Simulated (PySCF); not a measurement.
## How the method moves the HOMO and LUMO of `C[C](=S)[GeH2][SH]`

Species: C2H6GeS2.
Geometry (PBE0-D3(BJ)/def2-SVP, Å), atoms numbered from 1 in this order:
```xyz
11
C2H6GeS2 angstrom
C     -1.3266   -0.8224    0.0746
C     -0.6185    0.3413   -0.5312
S     -0.9989    0.9999   -1.9662
Ge     0.9281    1.0599    0.4597
S      2.4945   -0.5316    0.4756
H     -0.6007   -1.6237    0.2974
H     -1.7670   -0.5301    1.0444
H     -2.1174   -1.2052   -0.5855
H      1.4253    2.3423   -0.2181
H      0.6012    1.2631    1.9524
H      2.6463   -0.5304   -0.8677
```

Basis pcSseg-1 throughout (PySCF), one geometry. Isolated species at its PBE0-D3(BJ)/def2-SVP geometry (one conformer only). The calculation is non-relativistic, for germanium too.

Task: How do the orbital energies, the gap and the dipole change with the method?

Result: 
```
   method                    kind  HOMO (eV)  LUMO (eV)  gap (eV)  μ (D)  SCF cycles
     BLYP                     GGA      -5.08      -3.27      1.82   1.03          14
    B97-D                     GGA      -5.25      -3.38      1.87   1.08          14
      PBE                     GGA      -5.26      -3.46      1.80   1.04          14
     OPBE                     GGA      -5.27      -3.44      1.83   1.08          13
      KT3                     GGA      -5.33      -3.43      1.90   1.04          13
      KT2                     GGA      -5.34      -3.45      1.89   1.04          14
     BP86                     GGA      -5.38      -3.57      1.81   1.07          14
      LDA                     LDA      -5.38      -3.63      1.75   1.03          14
    B3LYP           global hybrid      -6.21      -2.74      3.46   1.06          12
    B97-2           global hybrid      -6.23      -2.66      3.57   1.09          12
     PBE0           global hybrid      -6.46      -2.61      3.85   1.08          12
 mPW1PW91           global hybrid      -6.49      -2.63      3.87   1.09          12
BHandHLYP           global hybrid      -7.50      -1.52      5.98   1.12          13
CAM-B3LYP  range-separated hybrid      -7.73      -1.41      6.32   1.07          13
  wB97X-D  range-separated hybrid      -8.31      -0.87      7.44   1.13          15
  LC-wPBE  range-separated hybrid      -9.14      -0.42      8.71   1.08          15
       HF            Hartree–Fock      -9.16       1.05     10.21   1.29          13
```

The HOMO spans 4.07 eV, from BLYP down to HF, and the gap runs from 1.75 eV (LDA) to 10.21 eV (HF). Over the methods BLYP (0 %), B97-D (0 %), PBE (0 %), OPBE (0 %), KT3 (0 %), KT2 (0 %), BP86 (0 %), LDA (0 %), B3LYP (20 %), B97-2 (21 %), PBE0 (25 %), mPW1PW91 (25 %), BHandHLYP (50 %), HF (100 %), a straight line through the gap against the share of exact exchange rises by 0.83 eV for each 10 % (correlation coefficient 1.000). The dipole ranges from 1.03 D (BLYP) to 1.29 D (HF). This basis has no diffuse functions.

Run times: 12 timed runs behind this (inputs of 11 atoms) took 8.7 to 30 s of wall time each (median 19 s), on one thread (processor not recorded). For example: HF/pcSseg-1 NMR shielding, 8.7 s; PBE0/pcSseg-1 NMR shielding, 14 s; BHandHLYP/pcSseg-1 NMR shielding, 14 s; CAM-B3LYP/pcSseg-1 NMR shielding, 20 s; KT2/pcSseg-1 NMR shielding, 21 s; LC-wPBE/pcSseg-1 NMR shielding, 30 s. The times give a sense of scale, and aren't a controlled comparison.
